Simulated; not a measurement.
Program: an electronic-structure code. Geometries: PBE0-D4/def2-TZVP. ΔE: electronic, gas phase. CCSD(T)/CBS is the MP2 limit (def2-TZVPP, def2-QZVPP) plus CCSD(T) − MP2 in def2-TZVPP, frozen cores. DFT in def2-TZVPP. B3LYP here is the variant with VWN-RPA as its local correlation; programs differ in this. One conformer a species, not always the lowest.

`F[SiH](Cl)[SiH2]Cl` + `C[O][Al]([OH])[Cl]` → `[OH][Al]([Cl])[SiH2]Cl` + `CO[SiH](F)Cl`  (redistribution)

```json
{"level": "PBE-D4", "ΔE (kJ/mol)": "-7.7", "difference from CCSD(T)/CBS": "2.4"}
{"level": "r2SCAN-D4", "ΔE (kJ/mol)": "-6.9", "difference from CCSD(T)/CBS": "3.2"}
{"level": "PBE0-D4", "ΔE (kJ/mol)": "-9.7", "difference from CCSD(T)/CBS": "0.4"}
{"level": "B3LYP-D4", "ΔE (kJ/mol)": "-6.8", "difference from CCSD(T)/CBS": "3.3"}
{"level": "ωB97X-V", "ΔE (kJ/mol)": "-9.8", "difference from CCSD(T)/CBS": "0.3"}
{"level": "ωB97M-V", "ΔE (kJ/mol)": "-10.6", "difference from CCSD(T)/CBS": "-0.5"}
{"level": "B2PLYP", "ΔE (kJ/mol)": "-7.8", "difference from CCSD(T)/CBS": "2.3"}
{"level": "PBE", "ΔE (kJ/mol)": "-7.6", "difference from CCSD(T)/CBS": "2.5"}
{"level": "r2SCAN", "ΔE (kJ/mol)": "-6.8", "difference from CCSD(T)/CBS": "3.3"}
{"level": "PBE0", "ΔE (kJ/mol)": "-9.7", "difference from CCSD(T)/CBS": "0.4"}
{"level": "B3LYP", "ΔE (kJ/mol)": "-6.7", "difference from CCSD(T)/CBS": "3.4"}
{"level": "HF/def2-TZVPP", "ΔE (kJ/mol)": "-12.8", "difference from CCSD(T)/CBS": "-2.7"}
{"level": "MP2/def2-TZVPP", "ΔE (kJ/mol)": "-9.0", "difference from CCSD(T)/CBS": "1.1"}
{"level": "SCS-MP2/def2-TZVPP", "ΔE (kJ/mol)": "-8.6", "difference from CCSD(T)/CBS": "1.5"}
{"level": "CCSD/def2-TZVPP", "ΔE (kJ/mol)": "-10.7", "difference from CCSD(T)/CBS": "-0.6"}
{"level": "CCSD(T)/def2-TZVPP", "ΔE (kJ/mol)": "-11.0", "difference from CCSD(T)/CBS": "-0.9"}
{"level": "HF/def2-QZVPP", "ΔE (kJ/mol)": "-12.5", "difference from CCSD(T)/CBS": "-2.4"}
{"level": "MP2/def2-QZVPP", "ΔE (kJ/mol)": "-8.4", "difference from CCSD(T)/CBS": "1.7"}
{"level": "SCS-MP2/def2-QZVPP", "ΔE (kJ/mol)": "-7.9", "difference from CCSD(T)/CBS": "2.2"}
{"level": "HF/CBS(def2)", "ΔE (kJ/mol)": "-12.5", "difference from CCSD(T)/CBS": "-2.4"}
{"level": "MP2/CBS(def2)", "ΔE (kJ/mol)": "-8.1", "difference from CCSD(T)/CBS": "2.0"}
{"level": "CCSD/CBS(def2)", "ΔE (kJ/mol)": "-9.8", "difference from CCSD(T)/CBS": "0.3"}
{"level": "CCSD(T)/CBS", "ΔE (kJ/mol)": "-10.1", "difference from CCSD(T)/CBS": "0"}
```

Largest T1 diagnostic among the species: 0.011.

CCSD(T)/CBS has its own doubt, a few kJ/mol and more with outer-core shells, so smaller differences from it don't rank the levels.

Wall-clock times of runs on species here (8 to 9 atoms): PBE-D4/def2-TZVPP single point (4 runs), 1.1 to 2 s each; r2SCAN-D4/def2-TZVPP single point (4 runs), 1.9 to 3.5 s each; wB97X-V/def2-TZVPP single point (4 runs), 3 to 6 s each; wB97M-V/def2-TZVPP single point (4 runs), 4.2 to 9 s each; PBE0-D4/def2-TZVP relaxation (4 runs), 12 to 95 s each; PBE0-D4/def2-TZVP vibrational analysis (3 runs), 58 to 95 s each. They ran on 4 threads of various Intel Xeon processors (where recorded). Some hosts were shared, so the times are rough. The program was a development build.
